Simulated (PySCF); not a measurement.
PySCF input file for Zn(OH) (HOZn), SMILES [OH][Zn] (connectivity only; charge and spin as stated), neutral, multiplicity 2, CAM-B3LYP/def2-TZVPD. Geometry: PBE0-D3(BJ)/def2-TZVP. The multiplicity is an assumed one; other spin states were not compared. The isomer is the one that the SMILES or the coordinates give; other isomers of the formula were not compared.

```python
import numpy as np
from pyscf import gto, scf, dft, lo
from pyscf.data import radii
from pyscf.prop.polarizability import uks as pol

mol = gto.M(
    atom='''
    Zn   -0.00599896   -0.43123521    0.00000000
    O     0.11472123    1.38814044    0.00000000
    H    -0.73780118    1.83193290    0.00000000
    ''',
    basis='def2-TZVPD',
    charge=0,
    spin=1,
    max_memory=1600,
    verbose=4,
)
mf = dft.UKS(mol, xc='cam-b3lyp').density_fit(auxbasis='def2-universal-jkfit')
mf.grids.level = 3
mf.conv_tol = 1e-10
mf.max_cycle = 100
mf.kernel()
fine, coarse = mf.grids, dft.Grids(mol).set(level=1).build(with_non0tab=True)
for _ in range(3):  # follow internal instabilities
    mf.grids = coarse
    mo, _, stable, _ = mf.stability(return_status=True, nroots=4)
    mf.grids = fine
    if stable:
        break
    mf.kernel(mf.make_rdm1(mo, mf.mo_occ))
mf.analyze()

# [left out here: the lines that compute and print the populations, bond orders and multipoles]
```

Program output:

```
[...]
MO #58  energy= 1.41514940587183   | 1.42728235907052   occ= 0 | 0
MO #59  energy= 1.6635279614897    | 1.66413083681722   occ= 0 | 0
MO #60  energy= 1.75600935943579   | 1.76149653228593   occ= 0 | 0
MO #61  energy= 1.84063997469072   | 1.84253817826286   occ= 0 | 0
MO #62  energy= 1.87763391554768   | 1.88603775614443   occ= 0 | 0
MO #63  energy= 1.96144416555982   | 1.97636071269195   occ= 0 | 0
MO #64  energy= 2.2174757183267    | 2.21850859944373   occ= 0 | 0
MO #65  energy= 2.25880536163112   | 2.26341209628227   occ= 0 | 0
MO #66  energy= 2.43615034303632   | 2.44248444580266   occ= 0 | 0
MO #67  energy= 2.44108471451655   | 2.44745947226074   occ= 0 | 0
MO #68  energy= 2.54374359594527   | 2.54841038940558   occ= 0 | 0
MO #69  energy= 2.59462521324743   | 2.60201883397684   occ= 0 | 0
MO #70  energy= 2.86163768863607   | 2.86488689824336   occ= 0 | 0
MO #71  energy= 2.88980013961081   | 2.89231445351781   occ= 0 | 0
MO #72  energy= 3.03035798068336   | 3.04332869385564   occ= 0 | 0
MO #73  energy= 3.20691076591012   | 3.21528572004831   occ= 0 | 0
MO #74  energy= 3.92856499979175   | 3.93240883233414   occ= 0 | 0
MO #75  energy= 3.95644885358686   | 3.9618525452989    occ= 0 | 0
MO #76  energy= 4.82818889317158   | 4.83212534835438   occ= 0 | 0
MO #77  energy= 4.83205568693798   | 4.83597028948796   occ= 0 | 0
MO #78  energy= 4.85485221844934   | 4.85987537275517   occ= 0 | 0
MO #79  energy= 4.9150783474438    | 4.92012484668391   occ= 0 | 0
MO #80  energy= 5.05138856560976   | 5.05904922468056   occ= 0 | 0
MO #81  energy= 5.22208660262887   | 5.22955525934706   occ= 0 | 0
MO #82  energy= 5.2657411998142    | 5.27361682065332   occ= 0 | 0
MO #83  energy= 5.32013671516959   | 5.33058710364693   occ= 0 | 0
MO #84  energy= 5.34706131366089   | 5.35818546009399   occ= 0 | 0
MO #85  energy= 5.53890674820381   | 5.54091880142834   occ= 0 | 0
MO #86  energy= 5.55507695980815   | 5.56444997410762   occ= 0 | 0
MO #87  energy= 6.3095956975534    | 6.31556490508981   occ= 0 | 0
MO #88  energy= 6.46188570642604   | 6.47171823253461   occ= 0 | 0
MO #89  energy= 6.46332384846499   | 6.47547588770175   occ= 0 | 0
MO #90  energy= 6.50588858996857   | 6.51474714188345   occ= 0 | 0
MO #91  energy= 6.56589234908011   | 6.56877719452001   occ= 0 | 0
MO #92  energy= 6.56895830907541   | 6.56964755973179   occ= 0 | 0
MO #93  energy= 6.56910377661058   | 6.57013477845457   occ= 0 | 0
MO #94  energy= 6.57423645593301   | 6.57477809771641   occ= 0 | 0
MO #95  energy= 6.5752812333875    | 6.57641051914385   occ= 0 | 0
MO #96  energy= 6.63708412958453   | 6.64403725208895   occ= 0 | 0
MO #97  energy= 6.64538311609584   | 6.65080549141141   occ= 0 | 0
MO #98  energy= 6.91453605382545   | 6.92409686744548   occ= 0 | 0
MO #99  energy= 7.12967796039663   | 7.13662934566688   occ= 0 | 0
MO #100 energy= 43.6360541592852   | 43.6411705167239   occ= 0 | 0

To work with the spin densities directly, `use mulliken_meta_spin()` only printing them here.

 ** Mulliken spin pop alpha/beta on meta-lowdin orthogonal AOs **
 ** Mulliken Spin Density (per AO)  **
spin_pop of  0 Zn 1s        0.00000
spin_pop of  0 Zn 2s        0.00001
spin_pop of  0 Zn 3s        0.00005
spin_pop of  0 Zn 4s        0.69794
spin_pop of  0 Zn 5s        0.00087
spin_pop of  0 Zn 6s        0.00004
spin_pop of  0 Zn 2px      -0.00000
spin_pop of  0 Zn 2py       0.00000
spin_pop of  0 Zn 2pz      -0.00000
spin_pop of  0 Zn 3px      -0.00001
spin_pop of  0 Zn 3py      -0.00000
spin_pop of  0 Zn 3pz      -0.00001
spin_pop of  0 Zn 4px       0.00030
spin_pop of  0 Zn 4py       0.05430
spin_pop of  0 Zn 4pz       0.00170
spin_pop of  0 Zn 5px       0.00014
spin_pop of  0 Zn 5py       0.00268
spin_pop of  0 Zn 5pz       0.00018
spin_pop of  0 Zn 6px       0.00004
spin_pop of  0 Zn 6py       0.00003
spin_pop of  0 Zn 6pz       0.00003
spin_pop of  0 Zn 7px       0.00001
spin_pop of  0 Zn 7py       0.00023
spin_pop of  0 Zn 7pz       0.00001
spin_pop of  0 Zn 3dxy     -0.00067
spin_pop of  0 Zn 3dyz     -0.00089
spin_pop of  0 Zn 3dz^2     0.00288
spin_pop of  0 Zn 3dxz     -0.00020
spin_pop of  0 Zn 3dx2-y2    0.00956
spin_pop of  0 Zn 4dxy      0.00010
spin_pop of  0 Zn 4dyz      0.00002
spin_pop of  0 Zn 4dz^2     0.00057
spin_pop of  0 Zn 4dxz      0.00009
spin_pop of  0 Zn 4dx2-y2    0.00122
spin_pop of  0 Zn 5dxy      0.00016
spin_pop of  0 Zn 5dyz      0.00011
spin_pop of  0 Zn 5dz^2     0.00126
spin_pop of  0 Zn 5dxz      0.00011
spin_pop of  0 Zn 5dx2-y2    0.00284
spin_pop of  0 Zn 6dxy      0.00001
spin_pop of  0 Zn 6dyz     -0.00006
spin_pop of  0 Zn 6dz^2     0.00049
spin_pop of  0 Zn 6dxz      0.00000
spin_pop of  0 Zn 6dx2-y2    0.00099
spin_pop of  0 Zn 4f-3      0.00000
spin_pop of  0 Zn 4f-2      0.00000
spin_pop of  0 Zn 4f-1      0.00000
spin_pop of  0 Zn 4f+0      0.00000
spin_pop of  0 Zn 4f+1      0.00000
spin_pop of  0 Zn 4f+2      0.00000
spin_pop of  0 Zn 4f+3      0.00000
spin_pop of  1 O 1s       -0.00000
spin_pop of  1 O 2s        0.02334
spin_pop of  1 O 3s        0.01010
spin_pop of  1 O 4s        0.00086
spin_pop of  1 O 5s        0.00020
spin_pop of  1 O 6s        0.00036
spin_pop of  1 O 2px       0.01780
spin_pop of  1 O 2py       0.14629
spin_pop of  1 O 2pz      -0.00061
spin_pop of  1 O 3px      -0.00031
spin_pop of  1 O 3py       0.00844
spin_pop of  1 O 3pz      -0.00043
spin_pop of  1 O 4px      -0.00001
spin_pop of  1 O 4py       0.00299
spin_pop of  1 O 4pz       0.00003
spin_pop of  1 O 5px      -0.00000
spin_pop of  1 O 5py       0.00429
spin_pop of  1 O 5pz      -0.00002
spin_pop of  1 O 3dxy      0.00054
spin_pop of  1 O 3dyz      0.00005
spin_pop of  1 O 3dz^2     0.00007
spin_pop of  1 O 3dxz      0.00002
spin_pop of  1 O 3dx2-y2    0.00053
spin_pop of  1 O 4dxy      0.00020
spin_pop of  1 O 4dyz      0.00002
spin_pop of  1 O 4dz^2    -0.00000
spin_pop of  1 O 4dxz     -0.00001
spin_pop of  1 O 4dx2-y2    0.00014
spin_pop of  1 O 5dxy      0.00002
spin_pop of  1 O 5dyz      0.00008
spin_pop of  1 O 5dz^2     0.00019
spin_pop of  1 O 5dxz     -0.00000
spin_pop of  1 O 5dx2-y2    0.00016
spin_pop of  1 O 4f-3     -0.00001
spin_pop of  1 O 4f-2     -0.00000
spin_pop of  1 O 4f-1      0.00003
spin_pop of  1 O 4f+0      0.00001
spin_pop of  1 O 4f+1      0.00001
spin_pop of  1 O 4f+2      0.00000
spin_pop of  1 O 4f+3     -0.00000
spin_pop of  2 H 1s       -0.00303
spin_pop of  2 H 2s        0.00500
spin_pop of  2 H 3s        0.00016
spin_pop of  2 H 2px       0.00015
spin_pop of  2 H 2py       0.00220
spin_pop of  2 H 2pz      -0.00016
spin_pop of  2 H 3px       0.00030
spin_pop of  2 H 3py       0.00298
spin_pop of  2 H 3pz      -0.00007
 ** Mulliken Spin Density (per atom)  **
spin density of  0 Zn =      0.77713
spin density of  1 O =      0.21535
spin density of  2 H =      0.00752
 ** Mulliken pop alpha/beta on meta-lowdin orthogonal AOs **
 ** Mulliken pop       alpha | beta **
pop of  0 Zn 1s        0.99999 | 0.99999
pop of  0 Zn 2s        0.99987 | 0.99987
pop of  0 Zn 3s        0.99965 | 0.99960
pop of  0 Zn 4s        0.92829 | 0.23035
pop of  0 Zn 5s        0.00385 | 0.00298
pop of  0 Zn 6s        0.00042 | 0.00038
pop of  0 Zn 2px       0.99998 | 0.99998
pop of  0 Zn 2py       0.99998 | 0.99998
pop of  0 Zn 2pz       0.99998 | 0.99998
pop of  0 Zn 3px       0.99995 | 0.99996
pop of  0 Zn 3py       0.99997 | 0.99997
pop of  0 Zn 3pz       0.99995 | 0.99996
pop of  0 Zn 4px       0.00341 | 0.00310
pop of  0 Zn 4py       0.06129 | 0.00700
pop of  0 Zn 4pz       0.01128 | 0.00959
pop of  0 Zn 5px       0.00056 | 0.00043
pop of  0 Zn 5py       0.00447 | 0.00179
pop of  0 Zn 5pz       0.00082 | 0.00063
pop of  0 Zn 6px       0.00010 | 0.00007
pop of  0 Zn 6py       0.00012 | 0.00008
pop of  0 Zn 6pz       0.00013 | 0.00009
pop of  0 Zn 7px       0.00003 | 0.00002
pop of  0 Zn 7py       0.00030 | 0.00006
pop of  0 Zn 7pz       0.00005 | 0.00005
pop of  0 Zn 3dxy      0.99837 | 0.99903
pop of  0 Zn 3dyz      0.99833 | 0.99922
pop of  0 Zn 3dz^2     0.99769 | 0.99482
pop of  0 Zn 3dxz      0.99913 | 0.99933
pop of  0 Zn 3dx2-y2    0.99467 | 0.98511
pop of  0 Zn 4dxy      0.00042 | 0.00032
pop of  0 Zn 4dyz      0.00056 | 0.00055
pop of  0 Zn 4dz^2     0.00069 | 0.00012
pop of  0 Zn 4dxz      0.00021 | 0.00012
pop of  0 Zn 4dx2-y2    0.00139 | 0.00017
pop of  0 Zn 5dxy      0.00078 | 0.00062
pop of  0 Zn 5dyz      0.00076 | 0.00065
pop of  0 Zn 5dz^2     0.00178 | 0.00052
pop of  0 Zn 5dxz      0.00062 | 0.00051
pop of  0 Zn 5dx2-y2    0.00353 | 0.00068
pop of  0 Zn 6dxy      0.00015 | 0.00014
pop of  0 Zn 6dyz      0.00006 | 0.00013
pop of  0 Zn 6dz^2     0.00050 | 0.00002
pop of  0 Zn 6dxz      0.00001 | 0.00001
pop of  0 Zn 6dx2-y2    0.00111 | 0.00012
pop of  0 Zn 4f-3      0.00000 | 0.00000
pop of  0 Zn 4f-2      0.00000 | 0.00000
pop of  0 Zn 4f-1      0.00000 | 0.00000
pop of  0 Zn 4f+0      0.00000 | 0.00000
pop of  0 Zn 4f+1      0.00000 | 0.00000
pop of  0 Zn 4f+2      0.00000 | 0.00000
pop of  0 Zn 4f+3      0.00000 | 0.00000
pop of  1 O 1s        0.99997 | 0.99997
pop of  1 O 2s        0.89588 | 0.87254
pop of  1 O 3s        0.01276 | 0.00266
pop of  1 O 4s        0.00112 | 0.00027
pop of  1 O 5s        0.00059 | 0.00039
pop of  1 O 6s        0.00063 | 0.00027
pop of  1 O 2px       0.80629 | 0.78849
pop of  1 O 2py       0.90347 | 0.75719
pop of  1 O 2pz       0.97224 | 0.97285
pop of  1 O 3px       0.00290 | 0.00321
pop of  1 O 3py       0.01114 | 0.00270
pop of  1 O 3pz       0.00838 | 0.00880
pop of  1 O 4px       0.00011 | 0.00012
pop of  1 O 4py       0.00403 | 0.00105
pop of  1 O 4pz       0.00016 | 0.00013
pop of  1 O 5px       0.00016 | 0.00016
pop of  1 O 5py       0.00562 | 0.00133
pop of  1 O 5pz       0.00021 | 0.00023
pop of  1 O 3dxy      0.00225 | 0.00171
pop of  1 O 3dyz      0.00048 | 0.00043
pop of  1 O 3dz^2     0.00110 | 0.00103
pop of  1 O 3dxz      0.00099 | 0.00097
pop of  1 O 3dx2-y2    0.00250 | 0.00197
pop of  1 O 4dxy      0.00079 | 0.00060
pop of  1 O 4dyz      0.00059 | 0.00057
pop of  1 O 4dz^2     0.00020 | 0.00021
pop of  1 O 4dxz      0.00025 | 0.00027
pop of  1 O 4dx2-y2    0.00048 | 0.00034
pop of  1 O 5dxy      0.00048 | 0.00046
pop of  1 O 5dyz      0.00060 | 0.00052
pop of  1 O 5dz^2     0.00025 | 0.00006
pop of  1 O 5dxz      0.00006 | 0.00006
pop of  1 O 5dx2-y2    0.00019 | 0.00004
pop of  1 O 4f-3      0.00015 | 0.00016
pop of  1 O 4f-2      0.00001 | 0.00002
pop of  1 O 4f-1      0.00008 | 0.00005
pop of  1 O 4f+0      0.00006 | 0.00005
pop of  1 O 4f+1      0.00011 | 0.00009
pop of  1 O 4f+2      0.00000 | 0.00000
pop of  1 O 4f+3      0.00002 | 0.00002
pop of  2 H 1s        0.32261 | 0.32564
pop of  2 H 2s        0.00866 | 0.00366
pop of  2 H 3s        0.00289 | 0.00274
pop of  2 H 2px       0.00129 | 0.00114
pop of  2 H 2py       0.00369 | 0.00150
pop of  2 H 2pz       0.00302 | 0.00318
pop of  2 H 3px       0.00086 | 0.00055
pop of  2 H 3py       0.00339 | 0.00041
pop of  2 H 3pz       0.00104 | 0.00111
In total            20.00000 | 19.00000
 [note: PySCF takes these on meta-Lowdin orbitals]
 ** Mulliken atomic charges   ( Nelec_alpha | Nelec_beta ) **
charge of  0Zn =      0.74667  (    15.01523     14.23810 )
charge of  1O =     -1.05931  (     4.63733      4.42198 )
charge of  2H =      0.31263  (     0.34744      0.33992 )
Dipole moment(X, Y, Z, Debye): -1.25326, -1.70088,  0.00000
Mulliken charges [ 0.2631 -0.5513  0.2883] spin [ 0.8625  0.1435 -0.0059]
lowdin charges [ 0.6242 -0.5569 -0.0673] spin [0.7483 0.2437 0.008 ]
meta_lowdin charges [ 0.7467 -1.0593  0.3126] spin [0.7771 0.2153 0.0075]
bond order Zn1-O2: Mayer 0.755, Wiberg (Lowdin) 1.439
bond order Zn1-H3: Mayer 0.019, Wiberg (Lowdin) 0.155
bond order O2-H3: Mayer 0.954, Wiberg (Lowdin) 1.470
dipole / D [-1.2533 -1.7009  0.    ] traceless quadrupole (Buckingham) / D A [[ 3.1743 -4.6347 -0.    ]
 [-4.6347 -3.6366 -0.    ]
 [-0.     -0.      0.4623]]
ESP charges [ 0.3326 -0.6253  0.2927]
Isotropic polarizability 40.0064517657
Polarizability anisotropy 7.68643288171
```

The run converged.

Cost: about 26 core-seconds (a rough figure).
